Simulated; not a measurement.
Input (RI-MP2/def2-TZVPPD): A basis named .json is the Basis Set Exchange file of that set.

Input:
```yaml
crystal:
  periodic: [false, false, false]
  atoms:
    - {symbol: In, position_ang: [0.62818922, 0.31002131, 0.21494592]}
    - {symbol: Br, position_ang: [-0.77838622, 1.45236822, -1.56851971]}
    - {symbol: Br, position_ang: [-0.10107869, -1.88639804, 1.26759542]}
basis:
  gaussian:
    orbitals: def2-TZVPPD.json
    fitting: {mean_field: def2-universal-jkfit, correlation: def2-TZVPPD-RIFIT.json}
total_charge: -1
magnetization: {spin_polarized: false}
correlation: {method: mp2, electrons: outside_noble_gas}
```

End of the output:

```
WARN dft: RAYON_NUM_THREADS=1 ignored (pool sized by the plan → 1); use --threads N
Functional definition: HF
integrals: 0.17 GiB planned
750 factors; integrals over basis functions are off by at most 4.6e-1 eV
550 factors; integrals over basis functions are off by at most 1.2e2 eV
mean field: 0.94 GiB planned
mean field evaluation 1: about -145151.4998 eV, gradient 1.2e1 eV
mean field evaluation 2: about -145151.8047 eV, gradient 5.4e0 eV
mean field evaluation 4: about -145151.8935 eV, gradient 4.3e-1 eV
mean field evaluation 8: about -145151.8959 eV, gradient 2.5e-6 eV
mean field -145151.89588804 eV, -5334.2337863968 hartree, gradient 2.5e-6 eV, S^2 0.000000; 0 other end points of the search recorded, 0 dependent functions left out; unrestricted orbitals would lower it
37 core orbitals not correlated
reference -145151.89588804 eV, -5334.2337863968 hartree; 9, 9 occupied and 124, 124 virtual orbitals, 550 factors
second order -10.54088512 eV of doubles, -0.00000000 eV of singles
Total energy: -145162.43677316 eV, -5334.6211567801 hartree
```
